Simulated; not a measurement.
Question: Am36+, 59 electrons, occupied as [Kr] 4d10 4f12 5p1 (not the ground configuration). Calculated with a radial shooting solver on a logarithmic mesh with Libxc functionals: scalar-relativistic Kohn-Sham, PBE, spin-polarised, spherical densities, finite nucleus; open shells are filled with parallel spins first (spin-orbit coupling, left out, can overturn this in heavy ions); Fermi nuclear charge, rms radius 5.9048 fm. Some entries of the table are withheld. Estimate them.

orbital,occ.,eigenvalue (hartree),<1/r> (bohr^-1),<r^2> (bohr^2)
1s up,1,-4653.976,130.0,0.0002390
1s down,1,-4653.961,130.0,0.0002390
2s up,1,-917.5169,30.68,0.003551
2s down,1,-917.5050,30.68,0.003551
2p up,3,-762.0748,25.18,0.003228
2p down,3,-762.0590,25.18,0.003228
3s up,1,-266.6709,11.30,0.02267
3s down,1,-266.5620,11.30,0.02266
3p up,3,-223.7648,9.765,0.02457
3p down,3,-223.6476,9.769,0.02455
3d up,5,-188.4067,9.026,0.02047
3d down,5,-188.3136,9.029,0.02045
4s up,1,-99.78847,5.029,0.1009
4s down,1,-99.62234,5.026,0.1009
4p up,3,(1),4.419,0.1169
4p down,3,(2),4.418,0.1169
4d up,5,-71.80265,4.031,0.1235
4d down,5,-71.64275,4.029,0.1235
4f up,7,-57.91059,(3),0.1126
4f down,5,-57.73123,(4),0.1127
5p up,1,-44.43249,2.324,0.4079
5p down,0,-44.25864,2.323,0.4079

Answer: 
(1) 4p up eigenvalue (hartree): -85.44720
(2) 4p down eigenvalue (hartree): -85.28879
(3) 4f up <1/r> (bohr^-1): 3.732
(4) 4f down <1/r> (bohr^-1): 3.732

Timing: the run behind this took 0.2 s of wall time on one thread (processor not recorded).
